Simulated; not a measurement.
Consider the formal exchange of groups at the Si–S bond: `[CH3][AlH][SiH](C)S` + `C=C=NC` → `[CH3][AlH][SiH2]C` + `C=C=NCS`.

Program: an electronic-structure code. Geometries: PBE0-D4/def2-TZVP. ΔE: electronic, gas phase. CBS: MP2 limit from def2 TZ/QZ plus the TZ coupled-cluster correction, frozen cores. DFT in def2-TZVPP. Each species was taken in one conformer, which may not be the lowest.

| species | PBE-D4 energy (Eh) |
| --- | --- |
| `[CH3][AlH][SiH](C)S` | -1011.26729 |
| `C=C=NC` | -171.87203 |
| `[CH3][AlH][SiH2]C` | -613.18760 |
| `C=C=NCS` | -569.90935 |

**Question.** Work out ΔE.

**Answer.** ΔE = (-613.18760) + (-569.90935) − (-1011.26729) − (-171.87203) = 0.04237 Eh = +111.2 kJ/mol. CCSD(T)/CBS gives +113.8 kJ/mol.

Largest T1 diagnostic among the species: 0.014.

From PBE to PBE0 (25 % exact exchange), in def2-TZVPP and without D4, ΔE moves by +3.3 kJ/mol.

Wall-clock times of runs on species here: PBE0-D4/def2-TZVP vibrational analysis (2 runs), 80 s to 2.6 min each. They ran on 2 to 4 threads of Arm Neoverse V2 (where recorded). Some shared hosts; development build.
